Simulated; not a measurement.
Minus the highest occupied eigenvalue as an estimate of the ionisation energy, No20+ to No39+. The LB94 potential has the -1/r tail that LDA and GGA lack but no energy functional. All-electron calculation, scalar-relativistic Kohn-Sham, LB94 model potential, spin-polarised, spherical densities, finite nucleus; open shells are filled with parallel spins first (spin-orbit coupling, left out, can overturn this in heavy ions); Fermi nuclear charge, rms radius 5.9 fm (estimated from 0.836 A^(1/3) + 0.57 fm). Program: a radial shooting solver on a logarithmic mesh with Libxc functionals.

\begin{tabular}{lrrrrrr}
species & configuration & HOMO & -e(HOMO) (eV) & <r> (bohr) & IE, NIST (eV) & kind \\ \hline
No20+ & [Hg] 5f2 & 5f up & 432.23 & 0.761 & 448 & theory \\
No21+ & [Hg] 5f1 & 5f up & 461.86 & 0.750 & 475 & theory \\
No22+ & [Hg] & 6s & 510.03 & 0.964 & 496 & theory \\
No23+ & [Xe] 4f14 5d10 6s1 & 6s up & 534.69 & 0.956 & 520 & theory \\
No24+ & [Xe] 4f14 5d10 & 5d & 711.69 & 0.656 & 701 & theory \\
No25+ & [Xe] 4f14 5d9 & 5d down & 746.14 & 0.651 & 734 & theory \\
No26+ & [Xe] 4f14 5d8 & 5d down & 781.03 & 0.645 & 768 & theory \\
No27+ & [Xe] 4f14 5d7 & 5d down & 816.39 & 0.640 & 805 & theory \\
No28+ & [Xe] 4f14 5d6 & 5d down & 852.26 & 0.634 & 840 & theory \\
No29+ & [Xe] 4f14 5d5 & 5d up & 891.49 & 0.631 & 875 & theory \\
No30+ & [Xe] 4f14 5d4 & 5d up & 927.99 & 0.626 & 934 & theory \\
No31+ & [Xe] 4f14 5d3 & 5d up & 964.92 & 0.621 & 969 & theory \\
No32+ & [Xe] 4f14 5d2 & 5d up & 1002.3 & 0.616 & 1010 & theory \\
No33+ & [Xe] 4f14 5d1 & 5d up & 1040.1 & 0.611 & 1045 & theory \\
No34+ & [Xe] 4f14 & 5p & 1259.7 & 0.565 & 1220 & theory \\
No35+ & [Kr] 4d10 4f14 5s2 5p5 & 5p down & 1301.0 & 0.561 & 1260 & theory \\
No36+ & [Kr] 4d10 4f14 5s2 5p4 & 5p down & 1342.8 & 0.557 & 1300 & theory \\
No37+ & [Kr] 4d10 4f14 5s2 5p3 & 5p up & 1386.4 & 0.556 & 1350 & theory \\
No38+ & [Kr] 4d10 4f14 5s2 5p2 & 5p up & 1428.6 & 0.552 & 1500 & theory \\
No39+ & [Kr] 4d10 4f14 5s2 5p1 & 5p up & 1471.4 & 0.548 & 1550 & theory \\
\end{tabular}

Reference values: NIST Atomic Spectra Database (exp. = measured, semi-emp. = semi-empirical, theory = theoretical value adopted there). Open shells are spherical and high-spin; term and fine-structure splittings are not resolved. Spin-orbit splitting is averaged out at the scalar-relativistic level.

Time and hardware: 20 timed runs behind this took 0.25 to 0.53 s of wall time each (median 0.35 s), on one thread (processor not recorded).
